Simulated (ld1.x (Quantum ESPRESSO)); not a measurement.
**Scattering properties, TM potential for Po**

- Element: polonium
- Generator: ld1.x (Quantum ESPRESSO) 7.5
- Type: norm-conserving Troullier–Martins (Kleinman–Bylander form)
- Functional: PBE
- Relativity: fully relativistic
- Frozen core: [Xe] 4f14 5d10
- Valence charge: 6
- Reference configuration: 6s2 6p4
- Partial waves: 6p (bound): rc 2.10 bohr; 6s (bound): rc 1.70 bohr
- Local potential: the s channel
- Core correction: none

Open shells are filled in proportion to 2j + 1 (rel_dist='average').

The phase is arctan(r·u′/u) with u = r·R(r), unwrapped; energies in Ry, scanned from -3 to 5 Ry. A pole is an energy at which the radial function vanishes at the test radius. The pseudo phase is shifted by a multiple of π to meet the all-electron one at the reference energy, and phase errors are pseudo minus all-electron; the curves can meet again beyond the range given. Levels narrower than the energy grid can be missing from the lists of poles.

Problem. For each channel, where are the poles, and over which energies does the pseudopotential scatter like the atom?

Solution.

```csv
channel,radius (bohr),reference energy (Ry),"poles, all-electron","poles, pseudo",unbroken range about the reference energy with phases within 0.05 rad,phase error 1 Ry above the reference energy (rad)
s,2.31,-1.24,0.66,0.59,below 2.8,-0.003
p1/2,2.31,-0.54,2.17,2.06,below 4.6,-0.004
p3/2,2.31,-0.37,3.19,2.78,below 3.8,-0.013
```

Phases in the s channel:

```
E (Ry)  all-electron  pseudo
 -3.00         1.125   1.122
 -2.76         1.062   1.058
 -2.52         0.972   0.967
 -2.28         0.833   0.828
 -2.04         0.602   0.597
 -1.80         0.213   0.208
 -1.56        -0.321  -0.323
 -1.32        -0.778  -0.778
 -1.08        -1.061  -1.061
 -0.84        -1.229  -1.230
 -0.60        -1.335  -1.337
 -0.36        -1.409  -1.411
 -0.12        -1.462  -1.466
  0.12        -1.503  -1.508
  0.36        -1.537  -1.542
  0.60        -1.564  -1.571
  0.84        -1.588  -1.597
  1.08        -1.610  -1.620
  1.32        -1.629  -1.642
  1.56        -1.647  -1.663
  1.80        -1.665  -1.684
  2.04        -1.683  -1.706
  2.28        -1.700  -1.730
  2.52        -1.718  -1.756
  2.76        -1.737  -1.786
  3.00        -1.758  -1.821
  3.24        -1.780  -1.866
  3.48        -1.806  -1.924
  3.72        -1.835  -2.007
  3.96        -1.870  -2.131
  4.20        -1.912  -2.340
  4.44        -1.965  -2.712
  4.68        -2.034  -3.286
  4.92        -2.127  -3.811
```

The run behind this took 2 s (wall time) on one thread (processor not recorded).
